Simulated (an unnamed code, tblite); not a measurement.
Series Nb(NEt)X3: E(high spin) − E(low spin) (eV) at several levels, gas phase, relaxed structures; the unnamed code, xTB through tblite. Each state is relaxed at the level in the geometry column; the other columns are single points. Core potentials for Nb in the def2 sets, no spin–orbit coupling. xTB has no spin-polarisation term. Singlets are spin-restricted. The structures are stationary points that may keep the symmetry of their start.

| species | state | geometry | GFN1-xTB | GFN2-xTB | r2SCAN-D4/def2-TZVP | PBE0-D4/def2-TZVP | ωB97M-V/def2-TZVP |
| --- | --- | --- | --- | --- | --- | --- | --- |
| Nb(NEt)F3 (C2H5F3NNb) | triplet − singlet | PBE-D4/def2-SVP | 2.14 | 2.01 | 2.74 | 2.76 | 2.74 |
| Nb(NEt)Cl3 (C2H5Cl3NNb) | triplet − singlet | B3LYP-D4/def2-SVP | 2.08 | 2.46 | 2.81 | 2.77 | 2.78 |
| Nb(NEt)(OMe)3 (C5H14NNbO3) | triplet − singlet | r2SCAN-D4/def2-SVP | 2.40 | 2.07 | 2.77 | 2.85 | 2.90 |

Task: Estimate the column for PBE-D4/def2-TZVP.

Result: Nb(NEt)F3 (C2H5F3NNb) 2.93; Nb(NEt)Cl3 (C2H5Cl3NNb) 2.96; Nb(NEt)(OMe)3 (C5H14NNbO3) 2.94.

Over the 3 species that have every level, the mean is 2.21 at GFN1-xTB, 2.18 at GFN2-xTB, 2.94 at PBE-D4/def2-TZVP, 2.77 at r2SCAN-D4/def2-TZVP, 2.79 at PBE0-D4/def2-TZVP, 2.81 at ωB97M-V/def2-TZVP. The mean absolute difference from ωB97M-V/def2-TZVP, which is a yardstick and not exact, is 0.60 for GFN1-xTB, 0.63 for GFN2-xTB, 0.14 for PBE-D4/def2-TZVP, 0.05 for r2SCAN-D4/def2-TZVP, 0.03 for PBE0-D4/def2-TZVP (levels in sets of like size).

Cost: 65 timed runs behind this (inputs of 12 to 24 atoms) needed up to 93 s of wall time each (median 4.8 s), on 1 to 4 threads of AMD EPYC 7R13 or Arm Neoverse V2, plus one NVIDIA H100 GPU for 17 of the runs. The hosts and some GPUs were shared with other jobs. The unnamed code was a development build.
